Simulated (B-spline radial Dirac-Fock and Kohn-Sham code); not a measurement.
**X-ray emission lines of Ds³⁴⁺**

System: Ds³⁴⁺ in the configuration [Xe] 4f14 5d8 (predicted ground configuration).

Input file task.json (cfg lists n, l and occupation; rrms is the nuclear radius in fm):

```json
{"items": [{
  "Z": 110,
  "q": 34,
  "cfg": [[1, 0, 2], [2, 0, 2], [2, 1, 6], [3, 0, 2], [3, 1, 6], [3, 2, 10], [4, 0, 2], [4, 1, 6], [4, 2, 10], [4, 3, 14], [5, 0, 2], [5, 1, 6], [5, 2, 8]],
  "A": 282,
  "rrms": 6.0522,
  "do": ["binding"]
}]}
```

Command: `python xray_run.py task.json out`

Calculated with an atomic code on a B-spline grid, using multi-electron Dirac-Fock with separately optimised hole states, Breit and Lamb-shift corrections added in first order. A line energy is the difference of two single-hole energies; the list is a selection of electric-dipole transitions between resolved j subshells. The model has no electron correlation.

| line | energy (keV) | wavelength (Å) |
| --- | --- | --- |
| K-N3 | 179.808 | 0.068954 |
| K-N2 | 179.132 | 0.069214 |
| K-M3 | 174.643 | 0.070993 |
| K-M2 | 172.298 | 0.071959 |
| K-L3 | 155.595 | 0.079684 |
| K-L2 | 145.941 | 0.084955 |
| L1-O3 | 36.525 | 0.33945 |
| L1-N3 | 34.943 | 0.35482 |
| L1-N2 | 34.266 | 0.36183 |
| L2-N1 | 32.949 | 0.37629 |
| L1-M3 | 29.777 | 0.41637 |
| L1-M2 | 27.433 | 0.45196 |
